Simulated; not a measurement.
CH5BrFNSi (`N[SiH](Br)CF`). Total charge 0; spin multiplicity 1. The geometry is a stationary point of PBE0-D4/def2-TZVP. It is one conformer, not always the lowest.

```xyz
10

N    -1.400   -0.331    0.726
Si    0.284   -0.122    0.639
Br    1.065    1.718    1.651
C     0.720    0.001   -1.194
F    -0.174    0.867   -1.821
H    -1.854   -0.506    1.608
H    -1.981    0.231    0.122
H     0.974   -1.254    1.295
H     0.632   -0.981   -1.672
H     1.734    0.376   -1.354
```

**Question.** What is the dipole moment at B3LYP/def2-TZVPP? (Best estimate.)

**Answer.** The calculation gave: 1.92 D, with components (-0.73, -1.77, 0.13) D in this frame, pointing from negative to positive charge.

**Question.** And with PBE, r2SCAN, ωB97M-V? (Estimate.)

**Answer.** The program gave: PBE 1.86 D, r2SCAN 1.92 D, ωB97M-V 1.92 D.

**Question.** Give the Mulliken charges with B3LYP, r2SCAN, ωB97M-V in def2-TZVPP. (Estimate.)

**Answer.** The program gave:
```csv
atom,B3LYP,r2SCAN,ωB97M-V
N1,-0.39,-0.43,-0.35
Si2,0.50,0.52,0.44
Br3,-0.26,-0.26,-0.23
C4,-0.02,0.04,-0.08
F5,-0.26,-0.25,-0.24
H6,0.14,0.16,0.12
H7,0.15,0.17,0.13
H8,-0.07,-0.08,-0.02
H9,0.10,0.07,0.12
H10,0.10,0.07,0.12
```

B3LYP here is the variant with VWN-RPA as its local correlation; programs differ in this.

Wall-clock times of runs on this molecule (10 atoms): PBE0-D4/def2-TZVPP single point, 3.2 s; wB97M-V/def2-TZVPP single point, 12 s; PBE0-D4/def2-TZVP relaxation, 30 s. They ran on 4 threads of Arm Neoverse V2. The hosts were shared, and the program was a development build.
